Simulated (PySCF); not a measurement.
gallium atom (Ga), doublet; M062X/def2-SVP, IEF-PCM(dimethylsulfoxide) (PySCF).

The PySCF input:
```python
from pyscf import gto, scf, dft, solvent

mol = gto.Mole()
mol.atom = '''
    Ga    0.00000000    0.00000000    0.00000000
'''
mol.basis = 'def2-svp'
mol.spin = 1
mol.verbose = 4
mol.build()

mf = dft.UKS(mol)
mf.xc = 'm062x'
mf = mf.PCM()
mf.with_solvent.method = 'IEF-PCM'
mf.with_solvent.eps = 46.826
mf.kernel()
mf.analyze()
```

What the program printed (banner, timings and long lists left out):

```
PySCF version 2.14.0

[INPUT] verbose = 4
[INPUT] num. atoms = 1
[INPUT] num. electrons = 31
[INPUT] charge = 0
[INPUT] spin (= nelec alpha-beta = 2S) = 1
[INPUT] symmetry False subgroup None
[INPUT] Mole.unit = angstrom
[INPUT] Symbol           X                Y                Z      unit          X                Y                Z       unit  Magmom
[...]
nuclear repulsion = 0
number of shells = 12
number of NR pGTOs = 74
number of NR cGTOs = 32
basis = def2-svp
ecp = {}

******** <class 'pyscf.solvent._attach_solvent.PCMUKS'> ********
method = PCMUKS
initial guess = minao
damping factor = 0
level_shift factor = 0
DIIS = <class 'pyscf.scf.diis.CDIIS'>
diis_start_cycle = 1
diis_space = 8
diis_damp = 0
SCF conv_tol = 1e-09
SCF conv_tol_grad = None
SCF max_cycles = 50
direct_scf = True
direct_scf_tol = 1e-13
number electrons alpha = 16  beta = 15
XC library pyscf.dft.libxc version 7.1.2
    S. Lehtola, C. Steigemann, M. J. T. Oliveira, and M. A. L. Marques,  SoftwareX 7, 1–5 (2018)
XC functionals = m062x
    Y. Zhao and D. G. Truhlar,  Theor. Chem. Acc. 120, 215 (2008)
    Y. Zhao and D. G. Truhlar,  Theor. Chem. Acc. 120, 215 (2008)
radial grids:
    Treutler-Ahlrichs [JCP 102, 346 (1995); DOI:10.1063/1.469408] (M4) radial grids

becke partition: Becke, JCP 88, 2547 (1988); DOI:10.1063/1.454033
pruning grids: <function nwchem_prune>
grids dens level: 3
symmetrized grids: False
atomic radii adjust function: <function treutler_atomic_radii_adjust>
small_rho_cutoff = 0
******** <class 'pyscf.solvent.pcm.PCM'> (In testing) ********

WARN: PCM is an experimental feature. It is still in testing.
Features and APIs may be changed in the future.

lebedev_order = 29 (302 grids per sphere)
eps = 46.826
frozen = False
Set gradient conv threshold to 3.16228e-05
tot grids = 20904
PCM E_diel = -0.000303428682575202
Solvent Energy = -0.000303428682575202
init E= -1923.95611532067

PCM E_diel = -0.00533139789542251
Solvent Energy = -0.00533139789542251
cycle= 1 E= -1924.5569244172  delta_E= -0.601  |g|= 0.103  |ddm|= 0.803
PCM E_diel = -0.00473512817454496
Solvent Energy = -0.00473512817454496
cycle= 2 E= -1924.56087958746  delta_E= -0.00396  |g|= 0.102  |ddm|= 0.214
PCM E_diel = -0.0047180647333644
Solvent Energy = -0.0047180647333644
cycle= 3 E= -1924.56306111508  delta_E= -0.00218  |g|= 0.00709  |ddm|= 0.0605
PCM E_diel = -0.00462670408854802
Solvent Energy = -0.00462670408854802
cycle= 4 E= -1924.56315696795  delta_E= -9.59e-05  |g|= 0.00186  |ddm|= 0.0365
PCM E_diel = -0.00460226875782901
Solvent Energy = -0.00460226875782901
cycle= 5 E= -1924.56316082329  delta_E= -3.86e-06  |g|= 0.000184  |ddm|= 0.00587
PCM E_diel = -0.00460043351061637
Solvent Energy = -0.00460043351061637
cycle= 6 E= -1924.56316086307  delta_E= -3.98e-08  |g|= 1.26e-05  |ddm|= 0.00078
PCM E_diel = -0.00460028960718824
Solvent Energy = -0.00460028960718824
cycle= 7 E= -1924.56316086328  delta_E= -2.13e-10  |g|= 3.08e-06  |ddm|= 2.83e-05
PCM E_diel = -0.00460028422061977
Solvent Energy = -0.00460028422061977
Extra cycle  E= -1924.56316086336  delta_E= -7.57e-11  |g|= 2.66e-06  |ddm|= 1.67e-05
converged SCF energy = -1924.56316086336  <S^2> = 0.75399248  2S+1 = 2.0039885
**** SCF Summaries ****
Total Energy =                       -1924.563160863358689
Nuclear Repulsion Energy =               0.000000000000000
One-electron Energy =                -2683.814087847667906
Two-electron Energy =                  759.255527268530045
Two-electron Coulomb Energy =          834.310065352127822
DFT Exchange-Correlation Energy =      -75.054538083597748
**** MO energy ****
                             alpha | beta                alpha | beta
[...]
To work with the spin densities directly, `use mulliken_meta_spin()` only printing them here.

 ** Mulliken spin pop alpha/beta on meta-lowdin orthogonal AOs **
 ** Mulliken Spin Density (per AO)  **
spin_pop of  0 Ga 1s        0.00000
spin_pop of  0 Ga 2s       -0.00000
spin_pop of  0 Ga 3s       -0.00004
spin_pop of  0 Ga 4s        0.00183
spin_pop of  0 Ga 5s       -0.00183
spin_pop of  0 Ga 2px       0.00000
spin_pop of  0 Ga 2py       0.00000
spin_pop of  0 Ga 2pz       0.00000
spin_pop of  0 Ga 3px       0.00003
spin_pop of  0 Ga 3py      -0.00000
spin_pop of  0 Ga 3pz       0.00000
spin_pop of  0 Ga 4px       0.83704
spin_pop of  0 Ga 4py       0.03082
spin_pop of  0 Ga 4pz       0.12518
spin_pop of  0 Ga 5px       0.00584
spin_pop of  0 Ga 5py       0.00021
spin_pop of  0 Ga 5pz       0.00087
spin_pop of  0 Ga 3dxy     -0.00005
spin_pop of  0 Ga 3dyz     -0.00001
spin_pop of  0 Ga 3dz^2    -0.00002
spin_pop of  0 Ga 3dxz     -0.00005
spin_pop of  0 Ga 3dx2-y2   -0.00004
spin_pop of  0 Ga 4dxy      0.00002
spin_pop of  0 Ga 4dyz      0.00000
spin_pop of  0 Ga 4dz^2     0.00001
spin_pop of  0 Ga 4dxz      0.00002
spin_pop of  0 Ga 4dx2-y2    0.00001
spin_pop of  0 Ga 5dxy      0.00003
spin_pop of  0 Ga 5dyz      0.00001
spin_pop of  0 Ga 5dz^2     0.00002
spin_pop of  0 Ga 5dxz      0.00004
spin_pop of  0 Ga 5dx2-y2    0.00005
 ** Mulliken Spin Density (per atom)  **
spin density of  0 Ga =      1.00000
 ** Mulliken pop alpha/beta on meta-lowdin orthogonal AOs **
 ** Mulliken pop       alpha | beta **
[...]
In total            16.00000 | 15.00000
 ** Mulliken atomic charges   ( Nelec_alpha | Nelec_beta ) **
charge of  0Ga =     -0.00000  (    16.00000     15.00000 )
Dipole moment(X, Y, Z, Debye): -0.00000,  0.00000,  0.00000
```
